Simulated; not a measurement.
SiH2Me(NEt2) (C5H15NSi). Total charge 0; singlet. Geometry PBE-D4/def2-SVP, basis def2-TZVP.

```
run  HOMO (eV)  LUMO (eV)
  A      -8.49       2.71
  B      -4.80       0.15
  C      -6.13       0.83
  D      -4.86       0.01
  E      -5.08       0.50
```

Another isomer (singlet) lies 1.19 eV lower at PBE0-D4/def2-TZVP; other spin states weren't run for this one.

Problem. The runs used PBE, PBE0, r2SCAN, revPBE, ωB97X-V. Estimate which is which.

Solution. A ωB97X-V (range-separated); B revPBE (0 % exact exchange); C PBE0 (25 % exact exchange); D PBE (0 % exact exchange); E r2SCAN (0 % exact exchange). Exact exchange lowers occupied and raises empty levels; among semilocal functionals meta-GGAs tend to open the gap a little, and such runs are hard to tell apart. The gap grows from 4.87 eV (PBE) to 11.20 eV (ωB97X-V).

Time and hardware: 5 timed runs behind this (inputs of 22 atoms) needed 2 to 8 s of wall time each (median 3.5 s), on 4 threads of Intel Xeon 6975P-C. The hosts were shared with other jobs. The program was a development build.
